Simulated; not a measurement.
Gas-phase electronic energies from the program, PBE0-D4/def2-TZVP geometries. CCSD(T)/CBS adds triple-zeta CCSD(T) − MP2 to the extrapolated MP2 energy (def2 sets, frozen cores). DFT in def2-TZVPP. Elements past krypton have def2 core potentials. For I outer-core shells are correlated without core-valence functions, which leaves a few kJ/mol of doubt a bond. Each species was taken in one conformer, which may not be the lowest. Close contacts that the SMILES don't draw, and that count in the energies: I···B 2.66 Å in `BB(C)I`.

Consider the redistribution: `[BH2][AlH][BH]O` + `CB(F)I` → `O[BH][AlH][F]` + `BB(C)I`.

CCSD(T)/CBS gives -0.92 eV.

(1) Another level gave -0.83 eV. Which?
A. HF/def2-TZVPP
B. CAM-B3LYP-D4/def2-TZVPP
C. r2SCANh-D4/def2-TZVPP
D. MP2/def2-TZVPP

(2) What do rigid-rotor, harmonic-oscillator terms from PBE0-D4/def2-TZVP frequencies (298.15 K, 1 bar) make of the CCSD(T)/CBS value? (Estimate.)

Largest T1 diagnostic among the species: 0.014.

Answers

(1) B. CAM-B3LYP-D4 -0.83, r2SCANh-D4 -0.89, HF/def2-TZVPP -0.61, MP2/def2-TZVPP -0.96 eV.

(2) Computed: ΔZPE = +0.02 eV, ΔH = -0.91 eV, ΔS = 0 J/(mol·K), ΔG = -0.91 eV. Modes under 50 cm⁻¹ make the entropy rough.

In def2-TZVPP, CCSD(T) changes the Hartree–Fock value by −0.23 eV (the triples alone add −0.04 eV) and MP2 changes it by −0.35 eV. Leaving LDA and LC-ωPBE aside and taking each functional with its dispersion term where it has one, the values, not all of them listed here, spread over 0.11 eV, from BLYP-D4 to ωB97X-V. LDA lies −0.03 eV from PBE without D4. The D4 term adds −0.04 eV with B3LYP and −0.02 eV with PBE0; it sums over pairs of atoms, weighted by their polarisabilities, and B3LYP, whose exchange is more repulsive, gets the larger term.

B3LYP here is the variant with VWN-RPA as its local correlation; programs differ in this.

CCSD(T)/CBS has its own doubt, a few kJ/mol and more with outer-core shells, so smaller differences from it don't rank the levels.

Wall times of runs on species here (7 to 9 atoms): BLYP-D4/def2-TZVPP single point (4 runs), 1.5 to 2.6 s each; CAM-B3LYP-D4/def2-TZVPP single point (4 runs), 2.8 to 5 s each; wB97X-V/def2-TZVPP single point (4 runs), 6 to 9.5 s each; PBE0-D4/def2-TZVP vibrational analysis (4 runs), 65 s to 2.4 min each. They ran on 2 threads of various Arm Neoverse and Intel Xeon processors (where recorded). Some hosts were shared with other jobs. The program was a development build.
